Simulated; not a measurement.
CH7GeNO, SMILES `N[CH2][GeH2][OH]`. Charge 0, multiplicity 1.

```xyz
11

N    -0.874   -0.589    1.535
C    -0.894   -0.084    0.169
Ge    0.928    0.385   -0.358
O     0.861    0.547   -2.138
H    -1.813   -0.738    1.883
H    -0.394   -1.478    1.586
H    -1.482    0.837    0.137
H    -1.317   -0.762   -0.584
H     1.911   -0.748    0.021
H     1.414    1.713    0.260
H     1.662    0.917   -2.513
```

List the harmonic frequencies (cm⁻¹, unscaled) at PBE0-D4/def2-TZVP. (Best estimate.)

The program gave: 67, 134, 160, 254, 288, 474, 608, 640, 695, 770, 784, 885, 893, 922, 1086, 1101, 1254, 1344, 1480, 1663, 2106, 2130, 3002, 3100, 3525, 3606, 3908.

Is this a minimum?

Yes, all 27 modes are real.

Give the ideal-gas thermochemistry at 298.15 K and 1 bar (rigid rotor, harmonic oscillator; point group C1, symmetry number 1).

Zero-point energy 220.6 kJ/mol; H(298) − E = 241.2 kJ/mol; entropy 343.1 J/(mol·K), of which translation 168.7, rotation 108.1, vibration 66.2; G(298) − E = 138.9 kJ/mol. Modes under 100 cm⁻¹ are hindered rotations or soft bends, so the harmonic entropy is rough.

Rotational constants (cm⁻¹)?

0.4153, 0.08883, 0.07763.

Wall times of runs on this molecule (11 atoms): PBE0-D4/def2-TZVP relaxation, 1.8 min; PBE0-D4/def2-TZVP vibrational analysis, 2.6 min. They ran on 4 threads of Arm Neoverse V1. The hosts were shared, and the program was a development build.
